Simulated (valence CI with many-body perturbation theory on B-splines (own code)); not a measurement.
**E1 line list for Th24+**

Calculated by valence CI with perturbative core correlation (CI+MBPT): six valence electrons over a frozen Dirac-Fock core [Kr] 4d10 4f14, radial functions for each j: 9 s, 9 p, 8 d, 6 f, 3 g, 1 h, with the one-electron correlation potential Σ1, the two-electron term Σ2, the three-electron term Σ3, Breit, model QED; selected CI, second order for the rest, scaled by the run's own slope (own B-spline code, finite nucleus).

No measured levels were compared; by estimate levels hold to about 250 cm⁻¹ or 0.2 % of their energy and the worst to 1 %, as in measured heavy ions of charge 2 to 7; those with d or f electrons hold less well. Among the levels kept, up to 290 cm⁻¹ of a level comes from second order outside the variational space, and about a tenth of that is noise between levels of different J, which matters for small intervals. The list stops below the first excitations out of the core.

Lines 1 to 24 of 24 in falling wavelength, among levels below 1018300 cm⁻¹, chosen from the strongest by gf and those to the six lowest levels. Wavelengths and rates use the calculated energies, so an error of 2000 cm⁻¹ moves a line at 13060 Å by 26 % and its rate by three times that or more. Electric multipoles are in the length gauge, E1 and E2 with the static RPA response of the core. Weak lines are less certain than strong ones. Lines between different terms over intervals too small for the method are left out, as are lines whose strength nearly cancels. The highest levels of a list are the least certain.

Levels are named by their leading jj configuration (3d3/2^4 stands for four electrons in 3d with j = 3/2), which in mixed levels can hold well under half, so a name can repeat and another be missing.

```tsv
λ vac (Å)	Upper	Lower	A (s⁻¹)	S (a.u.)
13060	(5s^2 5p3/2^4) J=0	(5s^2 5p1/2^2 5p3/2 5d5/2) J=1	9.40e+01	1.03e-04
632.5	(5s^2 5p3/2^4) J=0	(5s^2 5p1/2^2 5p3/2 5d3/2) J=1	2.44e+05	3.04e-05
335.2	(5s^2 5p1/2^2 5p3/2 5d3/2) J=2	(5s^2 5p1/2 5p3/2^3) J=2	1.06e+07	9.84e-04
322.0	(5s^2 5p1/2^2 5p3/2 5d3/2) J=1	(5s^2 5p1/2 5p3/2^3) J=2	8.93e+07	4.41e-03
317.1	(5s^2 5p1/2^2 5p3/2 5d3/2) J=3	(5s^2 5p1/2 5p3/2^3) J=2	2.54e+06	2.80e-04
313.3	(5s^2 5p1/2^2 5p3/2 5d3/2) J=2	(5s^2 5p1/2 5p3/2^3) J=1	8.87e+06	6.73e-04
301.8	(5s^2 5p1/2^2 5p3/2 5d3/2) J=1	(5s^2 5p1/2 5p3/2^3) J=1	7.92e+06	3.22e-04
301.4	(5s^2 5p1/2^2 5p3/2 5d3/2) J=0	(5s^2 5p1/2 5p3/2^3) J=1	1.81e+07	2.45e-04
257.0	(5s^2 5p1/2^2 5p3/2 5d5/2) J=2	(5s^2 5p1/2 5p3/2^3) J=2	3.46e+08	1.45e-02
244.0	(5s^2 5p1/2^2 5p3/2 5d5/2) J=2	(5s^2 5p1/2 5p3/2^3) J=1	4.01e+08	1.44e-02
222.8	(5s^2 5p1/2^2 5p3/2 5d5/2) J=3	(5s^2 5p1/2 5p3/2^3) J=2	2.85e+03	1.09e-07
216.9	(5s^2 5p1/2^2 5p3/2 5d5/2) J=1	(5s^2 5p1/2 5p3/2^3) J=2	5.42e+08	8.18e-03
207.6	(5s^2 5p1/2^2 5p3/2 5d5/2) J=1	(5s^2 5p1/2 5p3/2^3) J=1	8.64e+07	1.14e-03
197.0	(5s 5p1/2^2 5p3/2^3) J=2	(5s^2 5p1/2 5p3/2^3) J=2	5.51e+09	1.04e-01
189.3	(5s 5p1/2^2 5p3/2^3) J=2	(5s^2 5p1/2 5p3/2^3) J=1	7.13e+09	1.19e-01
134.8	(5s^2 5p1/2^2 5p3/2 5d3/2) J=1	(5s^2 5p1/2^2 5p3/2^2) J=0	3.06e+09	1.11e-02
129.8	(5s^2 5p1/2^2 5p3/2 5d3/2) J=2	(5s^2 5p1/2^2 5p3/2^2) J=2	7.19e+09	3.87e-02
127.7	(5s^2 5p1/2^2 5p3/2 5d3/2) J=1	(5s^2 5p1/2^2 5p3/2^2) J=2	1.17e+10	3.60e-02
127.0	(5s^2 5p1/2^2 5p3/2 5d3/2) J=3	(5s^2 5p1/2^2 5p3/2^2) J=2	1.85e+07	1.31e-04
116.1	(5s^2 5p1/2^2 5p3/2 5d5/2) J=2	(5s^2 5p1/2^2 5p3/2^2) J=2	3.89e+10	1.50e-01
112.1	(5s^2 5p1/2^2 5p3/2 5d5/2) J=1	(5s^2 5p1/2^2 5p3/2^2) J=0	1.28e+11	2.67e-01
108.6	(5s^2 5p1/2^2 5p3/2 5d5/2) J=3	(5s^2 5p1/2^2 5p3/2^2) J=2	3.40e+11	1.50e+00
107.1	(5s^2 5p1/2^2 5p3/2 5d5/2) J=1	(5s^2 5p1/2^2 5p3/2^2) J=2	5.80e+10	1.06e-01
102.1	(5s 5p1/2^2 5p3/2^3) J=2	(5s^2 5p1/2^2 5p3/2^2) J=2	2.58e+11	6.78e-01
```

The calculation behind this took 7.6 min of wall time on one thread of Intel Xeon at 2.3 GHz. The host was shared, so the time is rough.
